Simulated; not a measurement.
Reactions of `O[SiH](O)C=C[SiH2]Cl`.

Isolated molecules relaxed with PBE0-D4/def2-TZVP; ΔE leaves out vibrations. CBS: MP2 limit from def2 TZ/QZ plus the TZ coupled-cluster correction, frozen cores. This one scheme is used for every species. Double bonds are as drawn, so ΔE can hold a change between cis and trans. DFT in def2-TZVPP. For Br, Ge outer-core shells are correlated without core-valence functions, which leaves a few kJ/mol of doubt a bond. Scalar relativity is left out up to krypton. Each species was taken in one conformer, which may not be the lowest.

| reaction | r2SCAN-D4 (kJ/mol) | CCSD/CBS(def2) (kJ/mol) |
| --- | --- | --- |
| `O[SiH](O)/C=C\[SiH2]Cl` + HBr → `O[SiH](O)Br` + `C=C[SiH2]Cl` | -103 | -106 |
| `O[SiH](O)/C=C\[SiH2]Cl` + `C[SiH](S)Cl` → `C[SiH](Cl)S[SiH2]Cl` + `C=C[SiH](O)O` | -66 | -67 |
| `O[SiH](O)/C=C\[SiH2]Cl` + `C[SiH2]O` → `O[SiH2]C[SiH](O)O` + `C=C[SiH2]Cl` | -18 | -19 |
| `O[SiH](O)/C=C\[SiH2]Cl` + H₂O → `O/C=C/[SiH2]Cl` + `O[SiH2]O` | 45 | 59 |
| `O[SiH](O)/C=C\[SiH2]Cl` + `S[SiH](Cl)Cl` → `Cl[SiH2]S[SiH](Cl)Cl` + `C=C[SiH](O)O` | -62 | -62 |
| `O[SiH](O)/C=C\[SiH2]Cl` + `[OH][GeH2][O][SiH3]` → `[OH][GeH2][O][SiH](O)O` + `[SiH3]/C=C\[SiH2]Cl` | -27 | -25 |
| `O[SiH](O)/C=C\[SiH2]Cl` + `OC[SiH](O)F` → `O[SiH](O)C[SiH](O)F` + `O/C=C/[SiH2]Cl` | -111 | -96 |
| `O[SiH](O)/C=C\[SiH2]Cl` + `NC[SiH3]` → `[SiH3]CN[SiH2]Cl` + `C=C[SiH](O)O` | -63 | -67 |
| `O[SiH](O)/C=C\[SiH2]Cl` + `O[Si](O)(F)F` → `O[SiH](O)O[Si](O)(F)F` + `C=C[SiH2]Cl` | -137 | -144 |
| `O[SiH](O)/C=C\[SiH2]Cl` + `CC=N` → `C/C=N\[SiH2]Cl` + `C=C[SiH](O)O` | -48 | -46 |

Question: Give the CCSD(T)/CBS values in the same order. (Best estimate.)

Answer: Computed: -103, -67, -18, 61, -63, -26, -97, -65, -140, -44 kJ/mol.

Largest T1 diagnostic: 0.012, for `C/C=N\[SiH2]Cl`.

Wall-clock times of runs on species here (2 to 14 atoms): PBE0-D4/def2-TZVPP single point (25 runs), 0.2 to 8.5 s each on 2 to 4 threads, plus one NVIDIA H100 GPU for 7 of the runs; PBE0-D4/def2-TZVP vibrational analysis (13 runs), 0.8 s to 2.8 min each on 2 to 4 threads. They ran on various AMD EPYC and Arm Neoverse processors (where recorded). Some hosts and some GPUs were shared with other jobs. The program was a development build.
